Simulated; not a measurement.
Reactions of CH6FNOSi, SMILES `N[SiH2]OCF`.

Calculated with an electronic-structure code (gas phase, PBE0-D4/def2-TZVP geometries, no zero-point term in ΔE). CBS: MP2 limit from def2 TZ/QZ plus the TZ coupled-cluster correction, frozen cores. This one scheme is used for every species. Double bonds are as drawn, so ΔE can hold a change between cis and trans. Functionals use def2-TZVPP. B3LYP here is the variant with VWN-RPA as its local correlation; programs differ in this. No spin–orbit coupling; open shells (•) take unrestricted orbitals. def2 core potentials past Kr. For Br, Ga, Se, Sn, Ti outer-core shells are correlated without core-valence functions, which leaves a few kJ/mol of doubt a bond. Scalar relativity is left out up to krypton. Each species was taken in one conformer, which may not be the lowest.

```
                                                                                                                                                               reaction  B3LYP-D4 (kJ/mol)  CCSD(T)/CBS(def2) (kJ/mol)
                                                                                                `N[SiH2]OCF` + `[CH3][GaH][SeH]` → `FCO[SiH2][SeH]` + `[CH3][GaH][NH2]`                 63                          57
                                                                                                          `N[SiH2]OCF` + `[SiH3]/C=C\S` → `FCO[SiH2][SiH3]` + `N/C=C\S`                101                         112
                                                                                                                                  `N[SiH2]OCF` + H₂ → `FCO[SiH3]` + NH₃                 47                          47
                                                                                                                                `N[SiH2]OCF` + NH₃ → `NCO[SiH2]N` + H–F                  3                          -6
                                                                                                      `N[SiH2]OCF` + `ClB[CH2][SnH3]` → `FCO[SiH2]BCl` + `N[CH2][SnH3]`                217                         223
                                                                                                                               `N[SiH2]OCF` → `[CH2]F`• + `N[SiH2][O]`•                423                         457
                                                                                                                                           `N[SiH2]OCF` → `N[SiH](F)CO`                -79                         -88
                                                                                                                                          `N[SiH2]OCF` → `NC(F)O[SiH3]`                 84                          87
                                                                                                                               `N[SiH2]OCF` + HBr → `FCO[SiH2]Br` + NH₃                -37                         -41
`N[SiH2]OCF` + `C[N](C)[Ti]1234([CH3])([NH2])[C@@H]5[C@H]1[C@H]2[C@@]3(C)[C@@H]54` → `C[SiH2]OCF` + `C[N](C)[Ti]1234([NH2])([NH2])[C@@H]5[C@H]1[C@H]2[C@@]3(C)[C@@H]54`                -40                         -37
```

Largest T1 diagnostic: 0.021, for `C[N](C)[Ti]1234([NH2])([NH2])[C@@H]5[C@H]1[C@H]2[C@@]3(C)[C@@H]54`.

Wall-clock times of runs on species here (2 to 30 atoms): PBE0-D4/def2-TZVPP single point (24 runs), 0.05 to 6 s each on 2 to 11 threads, plus one NVIDIA H100 GPU for 2 of the runs; B3LYP-D4/def2-TZVPP single point (24 runs), 0.1 to 9 s each on 2 to 11 threads, plus one NVIDIA H100 GPU for 2 of the runs; PBE0-D4/def2-TZVP relaxation (24 runs), 0.15 s to 4.4 min each on 2 to 11 threads, plus one NVIDIA H100 GPU for 2 of the runs; CCSD(T)/def2-TZVPP single point (24 runs), 0.1 s to 3.9 min each on 2 to 11 threads, plus one NVIDIA H100 GPU for 3 of the runs; PBE0-D4/def2-TZVP vibrational analysis (17 runs), 0.15 s to 3.1 min each on 2 to 4 threads. They ran on various AMD EPYC, Arm Neoverse and Intel Xeon processors (where recorded). Some hosts and some GPUs were shared, and the program was a development build.
